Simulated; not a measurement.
The numbers below are computed, except where a source is named.
Species: At III. Configuration: [Hg] 6p3 (the NIST ground configuration).

Level of theory: non-relativistic Kohn-Sham, PBEsol, spin-polarised, spherical densities, point nucleus; open shells are filled with parallel spins first (spin-orbit coupling, left out, can overturn this in heavy ions); relativity is left out, which matters for an element this heavy (a radial shooting solver on a logarithmic mesh with Libxc functionals).

Energy parts (eV):
total: -578647.24
kinetic: 578508.04
electron-nucleus: -1374273.81
Hartree: 227424.33
exchange-correlation: -10305.80

Orbitals (lengths in bohr, moments of r in powers of bohr; <r^-3> diverges for s and p1/2; r(max) is where P^2 peaks):
| orbital | occ. | eigenvalue (eV) | <r^4> | <r^-3> | r(max) |
|---|---|---|---|---|---|
| 1s up | 1 | -85150.41 | 4.516e-07 | - | 0.01182 |
| 1s down | 1 | -85150.34 | 4.516e-07 | - | 0.01182 |
| 2s up | 1 | -14494.06 | 0.00007170 | - | 0.06410 |
| 2s down | 1 | -14494.04 | 0.00007170 | - | 0.06410 |
| 2p up | 3 | -13980.46 | 0.00004466 | 21950 | 0.04965 |
| 2p down | 3 | -13980.41 | 0.00004466 | 21950 | 0.04965 |
| 3s up | 1 | -3530.741 | 0.002374 | - | 0.1742 |
| 3s down | 1 | -3530.703 | 0.002374 | - | 0.1742 |
| 3p up | 3 | -3283.997 | 0.002079 | 4870 | 0.1635 |
| 3p down | 3 | -3283.952 | 0.002079 | 4870 | 0.1635 |
| 3d up | 5 | -2822.880 | 0.001355 | 877.1 | 0.1280 |
| 3d down | 5 | -2822.838 | 0.001355 | 877.1 | 0.1280 |
| 4s up | 1 | -830.5258 | 0.04945 | - | 0.3845 |
| 4s down | 1 | -830.4565 | 0.04944 | - | 0.3845 |
| 4p up | 3 | -720.4899 | 0.05207 | 1199 | 0.3823 |
| 4p down | 3 | -720.4155 | 0.05206 | 1199 | 0.3823 |
| 4d up | 5 | -516.5334 | 0.05772 | 194.5 | 0.3718 |
| 4d down | 5 | -516.4550 | 0.05770 | 194.5 | 0.3718 |
| 4f up | 7 | -237.8403 | 0.07302 | 46.45 | 0.3232 |
| 4f down | 7 | -237.7569 | 0.07297 | 46.46 | 0.3232 |
| 5s up | 1 | -167.0524 | 1.068 | - | 0.8203 |
| 5s down | 1 | -166.8612 | 1.064 | - | 0.8205 |
| 5p up | 3 | -128.1892 | 1.402 | 244.7 | 0.8562 |
| 5p down | 3 | -127.9809 | 1.390 | 244.9 | 0.8564 |
| 5d up | 5 | -63.2853 | 3.114 | 29.41 | 0.9597 |
| 5d down | 5 | -62.8991 | 2.993 | 29.70 | 0.9591 |
| 6s up | 1 | -32.9609 | 34.97 | - | 1.904 |
| 6s down | 1 | -30.7171 | 34.85 | - | 1.879 |
| 6p up | 3 | -23.7803 | 60.94 | 31.86 | 2.145 |
| 6p down | 0 | -21.4183 | 64.67 | 32.25 | 2.126 |

The highest occupied level is 6p up at -23.780 eV. Summed over all electrons, <r^2> = 57.51 bohr^2, which gives a Langevin (diamagnetic) susceptibility term of -45.5 x 10^-6 cm^3/mol. Spin moment in Bohr magnetons: 3. For comparison, the ionisation energy in NIST's Atomic Spectra Database is 26.58 eV (semi-empirical). In exact Kohn-Sham theory the highest level is minus the ionisation energy, but local and semilocal functionals leave it too shallow, through self-interaction and a potential that decays too fast; potentials with the right tail come closer.

The calculation behind this took 0.33 s of wall time on one thread (processor not recorded).
